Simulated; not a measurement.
Results of a calculation; reference values are marked as such.
The neptunium ion Np34+, configuration [Kr] 4d10 4f13. Code: a radial shooting solver on a logarithmic mesh with Libxc functionals. Model: Dirac Kohn-Sham, LB94 model potential, spin-unpolarised, spherical densities, finite nucleus; open shells fill j = l - 1/2 first; Fermi nuclear charge, rms radius 5.7436 fm.

Unscreened Slater integrals over Kohn-Sham orbitals (eV). Large and small components are both included.

integral,value
"F0(4f7/2,4f7/2)",74.387
"F2(4f7/2,4f7/2)",38.935
"F4(4f7/2,4f7/2)",25.281
"F6(4f7/2,4f7/2)",18.454
"F0(4f7/2,4f5/2)",74.901
"F2(4f7/2,4f5/2)",39.134
"F4(4f7/2,4f5/2)",25.394
"G2(4f7/2,4f5/2)",38.743
"G4(4f7/2,4f5/2)",25.152
"G6(4f7/2,4f5/2)",18.358
"F0(4f7/2,4d5/2)",71.813
"F2(4f7/2,4d5/2)",35.768
"F4(4f7/2,4d5/2)",23.197
"G1(4f7/2,4d5/2)",38.102
"G3(4f7/2,4d5/2)",25.730
"G5(4f7/2,4d5/2)",18.732
"F0(4f7/2,4d3/2)",72.949
"F2(4f7/2,4d3/2)",36.493
"G3(4f7/2,4d3/2)",26.451
"G5(4f7/2,4d3/2)",19.200
"F0(4f5/2,4f5/2)",75.428
"F2(4f5/2,4f5/2)",39.351
"F4(4f5/2,4f5/2)",25.522
"F0(4f5/2,4d5/2)",72.259
"F2(4f5/2,4d5/2)",35.793
"F4(4f5/2,4d5/2)",23.151
"G1(4f5/2,4d5/2)",37.722
"G3(4f5/2,4d5/2)",25.490
"G5(4f5/2,4d5/2)",18.560
"F0(4f5/2,4d3/2)",73.421
"F2(4f5/2,4d3/2)",36.548
"G1(4f5/2,4d3/2)",39.507
"G3(4f5/2,4d3/2)",26.514
"F0(4d5/2,4d5/2)",70.535
"F2(4d5/2,4d5/2)",35.983
"F4(4d5/2,4d5/2)",24.353
"F0(4d5/2,4d3/2)",71.557
"F2(4d5/2,4d3/2)",36.377
"G2(4d5/2,4d3/2)",36.102
"G4(4d5/2,4d3/2)",24.441
"F0(4d3/2,4d3/2)",72.644
"F2(4d3/2,4d3/2)",36.877

Cost: the calculation behind this took 0.25 s of wall time on one thread (processor not recorded).
